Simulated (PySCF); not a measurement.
Screening by computed properties: pick the candidate that meets the target.

All species are isolated and taken at one optimised geometry, non-relativistic unless stated. Electronic properties by PySCF.

The conformers computed, where there is a choice (atom-mapped SMILES and torsion angles):
- `[H]/[N:5]=[CH:4]\[CH2:3][C:2]#[CH:1]`: C2–C3–C4–N5 131°
- `[O:1]=[C:2]([SiH2:3][SiH2:4][O:5][SiH3:6])[C:7]([F:8])([F:9])[F:10]`: O1–C2–Si3–Si4 -82°, C2–Si3–Si4–O5 179°, Si3–Si4–O5–Si6 58°, O1–C2–C7–F8 10°
- `[CH3:1][S:2][BH:3][Br:4]`: C1–S2–B3–Br4 0°
- `[NH2:1][SiH2:2][PH2:3]`: H–N1–Si2–P3 53°, H–N1–Si2–P3 -166°, H–P3–Si2–N1 178°, H–P3–Si2–N1 83°

Task: Wanted: lowest singlet excitation between 4 eV and 4.5 eV (TDDFT B3LYP/def2-SVPD) and dipole moment below 1.7 D (B3LYP/def2-SVPD), at PBE0-D3(BJ)/def2-SVP geometries. Which candidate meets both?
A. `F[Se](F)(F)(F)(OC)F`
B. `[SiH2]1[Si@H]([SiH2][Si@H]1C)Br`
C. `[H]/N=C\CC#C`
D. `[F][Zn][F]`
E. `[SiH2]([SiH2]O[SiH3])C(C(F)(F)F)=O`

Result: B. Computed values:
```
                           species  lowest singlet excitation  dipole moment
[SiH2]([SiH2]O[SiH3])C(C(F)(F)F)=O                    3.38 eV         2.80 D
   [SiH2]1[Si@H]([SiH2][Si@H]1C)Br                    4.39 eV         1.28 D
               F[Se](F)(F)(F)(OC)F                    4.58 eV         3.15 D
                      [H]/N=C\CC#C                    5.22 eV         2.12 D
                        [F][Zn][F]                    6.47 eV         0.00 D
```

Task: Wanted: HOMO–LUMO gap above 6 eV (B3LYP/def2-SVPD) and HOMO energy above -7.5 eV (B3LYP/def2-SVPD), at PBE0-D3(BJ)/def2-SVP geometries. Which candidate meets both?
A. `C[Si@H]1[SiH2][Si@@H](Br)[SiH2]1`
B. `CSBBr`
C. `CO[Se](F)(F)(F)(F)F`
D. `C#CC/C=N\[H]`
E. `[F][Zn][F]`

Result: D. Computed values:
| species | HOMO–LUMO gap | HOMO energy |
| --- | --- | --- |
| C[Si@H]1[SiH2][Si@@H](Br)[SiH2]1 | 5.43 eV | -6.97 eV |
| CO[Se](F)(F)(F)(F)F | 5.86 eV | -9.68 eV |
| CSBBr | 6.09 eV | -7.58 eV |
| C#CC/C=N\[H] | 6.65 eV | -7.41 eV |
| [F][Zn][F] | 7.95 eV | -10.34 eV |

Task: Wanted: lowest triplet excitation (Tamm–Dancoff) between 3 eV and 4.4 eV (TDA B3LYP/def2-SVPD) and vertical ionisation energy above 9.6 eV (ΔSCF B3LYP/def2-SVPD), at PBE0-D3(BJ)/def2-SVP geometries. Which candidate meets both?
A. `CSBBr`
B. `O=C([SiH2][SiH2]O[SiH3])C(F)(F)F`
C. `[H]/N=C\CC#C`
D. `N[SiH2]P`
E. `C[Si@H]1[SiH2][Si@@H](Br)[SiH2]1`

Result: A. Computed values:
```csv
species,lowest triplet excitation (Tamm–Dancoff),vertical ionisation energy
O=C([SiH2][SiH2]O[SiH3])C(F)(F)F,2.72 eV,9.55 eV
C[Si@H]1[SiH2][Si@@H](Br)[SiH2]1,4.09 eV,8.72 eV
CSBBr,4.29 eV,9.82 eV
[H]/N=C\CC#C,4.44 eV,9.68 eV
N[SiH2]P,5.37 eV,9.21 eV
```

Task: Wanted: smallest rotational constant between 0.5 GHz and 1.5 GHz (PBE0-D3(BJ)/def2-SVP) and electronic spatial extent ⟨r²⟩ about the centre of nuclear charge below 1500 bohr² (B3LYP/def2-SVPD), at PBE0-D3(BJ)/def2-SVP geometries. Which candidate meets both?
A. `CSBBr`
B. `C[Si@H]1[SiH2][Si@@H](Br)[SiH2]1`
C. `[F][Zn][F]`
D. `FC(F)(F)C([SiH2][SiH2]O[SiH3])=O`
E. `F[Se](F)(F)(F)(OC)F`
F. `N[SiH2]P`

Result: A. Computed values:
```csv
species,smallest rotational constant,electronic spatial extent ⟨r²⟩ about the centre of nuclear charge
FC(F)(F)C([SiH2][SiH2]O[SiH3])=O,0.318 GHz,3343 bohr²
C[Si@H]1[SiH2][Si@@H](Br)[SiH2]1,0.662 GHz,1970 bohr²
CSBBr,1.427 GHz,755 bohr²
F[Se](F)(F)(F)(OC)F,1.526 GHz,939 bohr²
N[SiH2]P,3.072 GHz,434 bohr²
[F][Zn][F],4.449 GHz,250 bohr²
```

Wall time of the runs with 3 to 17 atoms in the input: TDDFT B3LYP/def2-SVPD (7 runs), 3.7 s to 16 min each; PBE0-D3(BJ)/def2-SVP geometry optimisation (6 runs), 4.1 s to 17 min each. They ran on one thread of Intel Xeon Platinum 8488C or Intel Xeon at 2.5 GHz (where recorded). Each time covers all that its run computed. Some hosts were shared with other jobs.
